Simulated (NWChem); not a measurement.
```json
[
 {"": "A", "SMILES": "CB(F)C(=O)O", "formula": "C2H4BFO2", "geometry optimised at": "PBE0/def2-SVP"},
 {"": "B", "SMILES": "[NH3]->[Au][F]", "formula": "AuNH3F", "geometry optimised at": "PBE0/def2-SVP"},
 {"": "C", "SMILES": "OBO", "formula": "H3BO2", "geometry optimised at": "PBE0/def2-SVP"},
 {"": "D", "SMILES": "BNC", "formula": "CH6BN", "geometry optimised at": "PBE0/def2-SVP"}
]
```

### Question
Rank by lowest singlet excitation energy, lowest first, as NWChem gives it at BHandHLYP/def2-SVP, full TDDFT; def2 core potentials past Kr. Flexible species stand in one conformer each, which need not be the lowest.

### Answer
A (5.20 eV), B (5.84 eV), D (7.71 eV), C (9.35 eV)
